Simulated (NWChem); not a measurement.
System: CH₃FN₂OSi; SMILES N[Si@]1(F)N=CO1

Input file for NWChem:

```
start job
memory heap 200 mb stack 900 mb global 1100 mb
geometry units angstroms noautosym nocenter noautoz
  N     -1.208624     1.453373    -0.202868
  Si     0.026157     0.319066    -0.113298
  F      1.407100     1.134843    -0.016328
  N     -0.049579    -1.148852    -1.083495
  C     -0.043625    -1.731705     0.062204
  O      0.017088    -0.908012     1.141603
  H     -1.093371     2.416570     0.085768
  H     -2.158377     1.214511    -0.457003
  H     -0.085910    -2.813192     0.265264
end
basis spherical
  * library 6-31g*
end
dft
  xc hfexch
  iterations 150
  mulliken
end
task dft energy
esp
  recalculate
  probe 0.07
  range 0.3
  factor 1.0
  spacing 0.02
end
task esp
```

NWChem printed, in part:

```
             Northwest Computational Chemistry Package (NWChem) 7.3.0
             --------------------------------------------------------

                             Geometry "geometry" -> ""
                             -------------------------

 Output coordinates in angstroms (scale by  1.889725989 to convert to a.u.)

  No.       Tag          Charge          X              Y              Z
 ---- ---------------- ---------- -------------- -------------- --------------
    1 N                    7.0000    -1.20862400     1.45337300    -0.20286800
    2 Si                  14.0000     0.02615700     0.31906600    -0.11329800
    3 F                    9.0000     1.40710000     1.13484300    -0.01632800
    4 N                    7.0000    -0.04957900    -1.14885200    -1.08349500
    5 C                    6.0000    -0.04362500    -1.73170500     0.06220400
    6 O                    8.0000     0.01708800    -0.90801200     1.14160300
    7 H                    1.0000    -1.09337100     2.41657000     0.08576800
    8 H                    1.0000    -2.15837700     1.21451100    -0.45700300
    9 H                    1.0000    -0.08591000    -2.81319200     0.26526400

 Effective nuclear repulsion energy (a.u.)     312.5978342063

  xc_inp: hfexch multiplicative factor not found.

                                 NWChem DFT Module
                                 -----------------

 Summary of "ao basis" -> "ao basis" (spherical)
 ------------------------------------------------------------------------------
       Tag                 Description            Shells   Functions and Types
 ---------------- ------------------------------  ------  ---------------------
 N                           6-31g*                  6       14   3s2p1d
 Si                          6-31g*                  8       18   4s3p1d
 F                           6-31g*                  6       14   3s2p1d
 C                           6-31g*                  6       14   3s2p1d
 O                           6-31g*                  6       14   3s2p1d
 H                           6-31g*                  2        2   2s

            General Information
            -------------------
          SCF calculation type: DFT
          Wavefunction type:  closed shell.
          No. of atoms     :     9
          No. of electrons :    54
           Alpha electrons :    27
            Beta electrons :    27
          Charge           :     0
          Spin multiplicity:     1
          Use of symmetry is: off; symmetry adaption is: off
          Maximum number of iterations: 150
          AO basis - number of functions:    94
                     number of shells:    44
          Convergence on energy requested:  1.00D-06
          Convergence on density requested:  1.00D-05
          Convergence on gradient requested:  5.00D-04

              XC Information
              --------------
                     Hartree-Fock (Exact) Exchange  1.000

      Superposition of Atomic Density Guess
      -------------------------------------

 Sum of atomic energies:        -610.68642003

      Non-variational initial energy
      ------------------------------

 Total energy =    -613.331691
 1-e energy   =   -1464.315414
 2-e energy   =     538.385889
 HOMO         =      -0.360228
 LUMO         =       0.023451

     ---------------------------------------------
      Total Density - Mulliken Population Analysis
     ---------------------------------------------

    Atom       Charge   Shell Charges
 -----------   ------   -------------------------------------------------------
    1 N    7     8.16   2.00  0.81  2.67  0.79  1.88  0.01
    2 Si  14    12.32   2.00  2.00  5.97  0.73  1.05  0.11  0.17  0.31
    3 F    9     9.59   2.00  0.95  3.46  1.00  2.18  0.01
    4 N    7     7.94   2.00  0.87  2.55  0.92  1.57  0.03
    5 C    6     5.29   2.00  0.70  1.51  0.46  0.53  0.09
    6 O    8     8.81   2.00  0.94  3.03  0.94  1.88  0.02
    7 H    1     0.54   0.40  0.14
    8 H    1     0.54   0.40  0.15
    9 H    1     0.79   0.46  0.33

   convergence    iter        energy       DeltaE   RMS-Dens  Diis-err
 ---------------- ----- ----------------- --------- --------- ---------
 d= 0,ls=0.0,diis     1   -611.7146628904 -9.24D+02  8.69D-03  1.13D+00
 d= 0,ls=0.0,diis     2   -611.8114872169 -9.68D-02  3.53D-03  3.47D-01
 d= 0,ls=0.0,diis     3   -611.8451507753 -3.37D-02  9.92D-04  6.94D-03
 d= 0,ls=0.0,diis     4   -611.8465083099 -1.36D-03  3.10D-04  9.15D-04
 d= 0,ls=0.0,diis     5   -611.8466469857 -1.39D-04  1.51D-04  1.01D-04
  Resetting Diis
 d= 0,ls=0.0,diis     6   -611.8466809618 -3.40D-05  9.40D-05  2.78D-05
 d= 0,ls=0.0,diis     7   -611.8466905644 -9.60D-06  2.20D-05  3.73D-06
 d= 0,ls=0.0,diis     8   -611.8466916163 -1.05D-06  1.17D-05  9.97D-07
 d= 0,ls=0.0,diis     9   -611.8466919628 -3.46D-07  1.75D-05  4.37D-07
 d= 0,ls=0.0,diis    10   -611.8466921727 -2.10D-07  1.01D-06  6.72D-09

         Total DFT energy =     -611.846692172734
      One electron energy =    -1467.142886448076
           Coulomb energy =      601.071705678611
    Exchange-Corr. energy =      -58.373345609540
 Nuclear repulsion energy =      312.597834206271

 Numeric. integr. density =        0.000000000000

                       DFT Final Molecular Orbital Analysis
                       ------------------------------------

 Vector   25  Occ=2.000000D+00  E=-4.566596D-01
              MO Center= -9.7D-01,  1.0D+00, -2.6D-01, r^2= 2.1D+00
   Bfn.  Coefficient  Atom+Function         Bfn.  Coefficient  Atom+Function
  ----- ------------  ---------------      ----- ------------  ---------------
     5      0.492122  1 N  pz                 9      0.450795  1 N  pz
     4     -0.141681  1 N  py                51     -0.126195  4 N  pz
     8     -0.120810  1 N  py                52      0.119402  4 N  s
     3     -0.107210  1 N  px                23      0.105551  2 Si pz
     7     -0.099680  1 N  px                49      0.087383  4 N  px

 Vector   26  Occ=2.000000D+00  E=-4.337217D-01
              MO Center= -1.3D-01, -9.8D-01, -6.1D-01, r^2= 2.4D+00
   Bfn.  Coefficient  Atom+Function         Bfn.  Coefficient  Atom+Function
  ----- ------------  ---------------      ----- ------------  ---------------
    51      0.362219  4 N  pz                50      0.297432  4 N  py
    79      0.294752  6 O  pz                55      0.264024  4 N  pz
    83      0.250718  6 O  pz                54      0.207956  4 N  py
    52     -0.169578  4 N  s                 22     -0.160429  2 Si py
     5      0.140862  1 N  pz                20      0.139257  2 Si s

 Vector   27  Occ=2.000000D+00  E=-4.143865D-01
              MO Center= -7.2D-02, -1.0D+00, -2.2D-01, r^2= 2.2D+00
   Bfn.  Coefficient  Atom+Function         Bfn.  Coefficient  Atom+Function
  ----- ------------  ---------------      ----- ------------  ---------------
    49      0.401547  4 N  px                77     -0.367697  6 O  px
    53      0.348153  4 N  px                81     -0.333441  6 O  px
    63      0.206199  5 C  px                67      0.140706  5 C  px
     5     -0.129929  1 N  pz                 9     -0.114414  1 N  pz
    37      0.046565  3 F  pz                50     -0.046108  4 N  py

 Vector   28  Occ=0.000000D+00  E= 1.478922D-01
              MO Center= -1.1D-01, -1.0D+00, -1.8D-01, r^2= 3.3D+00
   Bfn.  Coefficient  Atom+Function         Bfn.  Coefficient  Atom+Function
  ----- ------------  ---------------      ----- ------------  ---------------
    67      0.696544  5 C  px                25     -0.524809  2 Si px
     6     -0.463649  1 N  s                 63      0.433330  5 C  px
    53     -0.380061  4 N  px                90      0.262999  7 H  s
    49     -0.226179  4 N  px                38      0.204688  3 F  s
    21     -0.180743  2 Si px                81     -0.165235  6 O  px

[...]

                     NWChem Electrostatic Potential Fit Module
                     -----------------------------------------

 Atom parameters

 Number of atoms is                                    9
 Number of basis functions is                         94

 Grid parameters

 Maximum number of grid points is                  38445
 Number of grid points is                          38444
 Grid range                                     0.300000 nm
 Grid spacing                                   0.020000 nm
 Probe radius                                   0.070000 nm
 Atom radius factor                             1.000000

 Atomic radii

    1    0.100000
    6    0.147000
    7    0.140000
    8    0.136000
    9    0.128000
   14    0.187000
 FASTESP  F
  using M.O. file = ./job.movecs

    Atom              Coordinates                           Charge

                                                  ESP

    1 N    -0.120862    0.145337   -0.020287   -1.272447
    2 Si    0.002616    0.031907   -0.011330    1.687515
    3 F     0.140710    0.113484   -0.001633   -0.439295
    4 N    -0.004958   -0.114885   -0.108350   -0.888873
    5 C    -0.004363   -0.173171    0.006220    0.614546
    6 O     0.001709   -0.090801    0.114160   -0.698593
    7 H    -0.109337    0.241657    0.008577    0.458745
    8 H    -0.215838    0.121451   -0.045700    0.456211
    9 H    -0.008591   -0.281319    0.026526    0.082192
                                            ------------
                                                0.000000

 Dipole moment                                  1.097349

 Quadrupole moment Qxx                          0.207390
                   Qyy                         14.680914
                   Qzz                        -14.888304

 RMS deviation kJ/mol                           0.052820

 RRMS %                                        16.938861
```

Level: Hartree-Fock/6-31G* (spherical d). The geometry was optimised at PBE0/def2-SVP.
